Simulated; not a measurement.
Geometry optimisation, DFT r2SCAN-D3(BJ), scalar-relativistic, plane waves, PAW.

Input file:

```yaml
crystal:
  lattice:
    - [7.53, 0.0, 0.0]
    - [-3.765, 6.521171, 0.0]
    - [0.0, 0.0, 11.0]
  atoms:
    - { symbol: B, position: [0.0, 0.0, 0.09090909] }
    - { symbol: "N", position: [0.22222222, 0.11111112, 0.09090909] }
    - { symbol: B, position: [1.0e-08, 0.33333335, 0.09090909] }
    - { symbol: "N", position: [0.22222223, 0.44444446, 0.09090909] }
    - { symbol: B, position: [1.0e-08, 0.6666667, 0.09090909] }
    - { symbol: "N", position: [0.22222224, 0.77777781, 0.09090909] }
    - { symbol: B, position: [0.33333333, 0.0, 0.09090909] }
    - { symbol: "N", position: [0.55555556, 0.11111112, 0.09090909] }
    - { symbol: B, position: [0.33333334, 0.33333335, 0.09090909] }
    - { symbol: "N", position: [0.55555557, 0.44444446, 0.09090909] }
    - { symbol: B, position: [0.33333335, 0.6666667, 0.09090909] }
    - { symbol: "N", position: [0.55555557, 0.77777781, 0.09090909] }
    - { symbol: B, position: [0.66666667, 0.0, 0.09090909] }
    - { symbol: "N", position: [0.88888889, 0.11111112, 0.09090909] }
    - { symbol: B, position: [0.66666667, 0.33333335, 0.09090909] }
    - { symbol: "N", position: [0.8888889, 0.44444446, 0.09090909] }
    - { symbol: B, position: [0.66666668, 0.6666667, 0.09090909] }
    - { symbol: "N", position: [0.88888891, 0.77777781, 0.09090909] }
    - { symbol: H, position: [0.61111112, 0.55555558, 0.17454545] }
    - { symbol: H, position: [0.70370373, 0.96296301, 0.18818182] }
basis:
  ecutwfc: 500.0
kpoints:
  mp_grid: { grid: [2, 2, 1] }
hamiltonian:
  xc: r2scan
  dispersion: d3bj
scf:
  occupations: { method: gaussian, width: 0.05 }
  lower_state_search: "off"
relax:
  f_tol: 0.03
  max_steps: 60
  adjacent_minimum: "off"
```

Run as:

```bash
$ dft run input.yaml --threads 2 --pin off --max-ram 5120MiB --backend cpu --events-out ev --progress --plain --runs-dir out
```

Question: Where does it end, and by what steps?

Answer: The run converged. Limits of this set-up: coarse k mesh, slab without dipole correction. After 9 steps the energy has fallen by 5.080 eV; H19 moved furthest, 0.78 Å. Parted: B17–H19.

| step | energy less start (eV) | largest force component (eV/Å) | accepted |
| --- | --- | --- | --- |
| 0 | 0.0000 | 4.740 | yes |
| 1 | -2.1053 | 3.843 | yes |
| 2 | -3.8422 | 2.665 | yes |
| 3 | -4.5357 | 1.427 | yes |
| 4 | -4.9116 | 0.865 | yes |
| 5 | -5.0272 | 0.862 | yes |
| 6 | -5.0762 | 0.193 | yes |
| 7 | -5.0716 | 0.324 | no |
| 8 | -5.0790 | 0.052 | yes |
| 9 | -5.0795 | 0.006 | yes |

```xyz
20
Lattice="7.5300 0.0000 0.0000 -3.7650 6.5212 0.0000 0.0000 0.0000 11.0000" Properties=species:S:1:pos:R:3
B 0.003 0.042 0.867
N 1.275 0.750 0.811
B -1.228 2.174 0.868
N 0.022 2.921 0.811
B -2.484 4.375 0.933
N -1.231 5.098 0.930
B 2.545 0.032 0.899
N 3.772 0.757 0.963
B 1.219 2.165 0.872
N 2.525 2.919 1.172
B 0.035 4.380 0.899
N 1.276 5.080 0.962
B 5.052 0.031 1.424
N 6.314 0.759 0.928
B 3.841 2.149 0.959
N 5.045 2.922 0.933
B 2.516 4.444 0.959
N 3.788 5.100 0.933
H 2.492 2.901 2.202
H 1.291 6.553 2.664
```

Run time: 4.3 min on 2 threads of Intel(R) Xeon(R) Platinum 8488C (Sapphire Rapids), with other jobs on the host, peak memory 2 GiB.
